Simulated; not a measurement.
The cluster Si4C6. Total charge 0; singlet. Geometry PBE-D4/def2-SVP.

```csv
atom,x (Å),y (Å),z (Å)
Si1,2.3051,1.1112,0.1285
Si2,0.1200,0.7437,2.2031
Si3,-2.1119,0.3834,0.9331
Si4,-1.9160,-1.1124,-1.3041
C5,-0.4635,-1.7670,-0.3867
C6,0.8221,-1.4155,-0.4011
C7,0.5360,1.6212,0.6241
C8,1.3770,-0.2689,-0.9189
C9,-0.5303,0.8448,0.0818
C10,-0.1385,-0.1405,-0.9598
```

LC-ωPBE has ω = 0.4 bohr⁻¹. The restricted singlet is unstable towards broken spin symmetry in Hartree–Fock (as tested in another run); at PBE-D4/def2-TZVP, r2SCAN-D4/def2-TZVP, PBE0-D4/def2-TZVP, CAM-B3LYP-D4/def2-TZVP and others this wasn't settled. Another isomer (singlet) lies 2.29 eV lower at PBE0-D4/def2-TZVP; other spin states weren't run for this one.

Question: Estimate the orbital energies around the gap (eV) with PBE-D4/def2-TZVP, r2SCAN-D4/def2-TZVP, PBE0-D4/def2-TZVP, CAM-B3LYP-D4/def2-TZVP, LC-ωPBE/def2-TZVP.

Answer: 
| orbital | PBE-D4/def2-TZVP | r2SCAN-D4/def2-TZVP | PBE0-D4/def2-TZVP | CAM-B3LYP-D4/def2-TZVP | LC-ωPBE/def2-TZVP |
| --- | --- | --- | --- | --- | --- |
| HOMO−9 | -9.76 | -10.10 | -11.07 | -12.39 | -13.94 |
| HOMO−8 | -9.19 | -9.55 | -10.48 | -11.78 | -13.31 |
| HOMO−7 | -8.18 | -8.50 | -9.41 | -10.69 | -12.11 |
| HOMO−6 | -7.70 | -7.97 | -8.78 | -9.95 | -11.40 |
| HOMO−5 | -7.31 | -7.59 | -8.41 | -9.63 | -11.03 |
| HOMO−4 | -6.94 | -7.17 | -7.93 | -9.07 | -10.38 |
| HOMO−3 | -6.27 | -6.46 | -7.16 | -8.27 | -9.57 |
| HOMO−2 | -6.20 | -6.40 | -7.06 | -8.04 | -9.33 |
| HOMO−1 | -5.81 | -6.01 | -6.78 | -7.88 | -9.06 |
| HOMO | -5.51 | -5.67 | -6.33 | -7.27 | -8.43 |
| LUMO | -4.07 | -4.09 | -3.45 | -2.46 | -1.74 |
| LUMO+1 | -3.51 | -3.46 | -2.76 | -1.66 | -0.79 |
| LUMO+2 | -3.28 | -3.21 | -2.49 | -1.41 | -0.57 |
| LUMO+3 | -2.91 | -2.82 | -2.10 | -0.94 | 0.04 |
| LUMO+4 | -2.23 | -2.06 | -1.38 | -0.29 | 0.71 |
| LUMO+5 | -2.06 | -1.91 | -1.21 | -0.07 | 0.95 |

Wall time of the runs with 10 atoms in the input: PBE-D4/def2-TZVP single point, 6.5 s; LC-wPBE/def2-TZVP single point, 7.5 s; PBE0-D4/def2-TZVP single point, 9.5 s; r2SCAN-D4/def2-TZVP single point, 10 s; CAM-B3LYP-D4/def2-TZVP single point, 14 s. They ran on 4 threads of Arm Neoverse V2. Launch command: `dft run in.yaml --threads 4 --pin off --events-out ev --progress --plain --max-ram 4787MiB`. Each time covers all that its run computed. The hosts were shared, so the times are rough. The program was a development build.
